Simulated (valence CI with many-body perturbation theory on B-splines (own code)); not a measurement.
**Which ion has this spectrum?**

A relativistic CI+MBPT calculation for an atom or ion with 73 electrons gives these levels (eV):

```csv
J,Parity,E,g
5/2,even,0.00,1.23
5/2,even,49.71,1.32
7/2,even,53.71,1.18
3/2,even,54.31,1.11
11/2,even,54.75,1.09
9/2,even,56.39,1.13
5/2,even,57.67,1.12
7/2,even,59.07,1.06
1/2,even,59.29,1.70
3/2,even,65.67,0.81
5/2,even,102.92,1.35
7/2,even,106.25,1.21
11/2,even,106.92,1.10
9/2,even,107.35,1.15
```

The energies are calculated, and their last digits are not significant.

Q: Which is it?
A. Og45+
B. Ts44+
C. Mc42+
D. Lv43+

A: A. Og45+, ground level (5d3/2^4 5d5/2) J=5/2.

The run behind this needed 4.6 min of wall time on one thread of Arm Neoverse V1. The host was shared, so the time is rough.
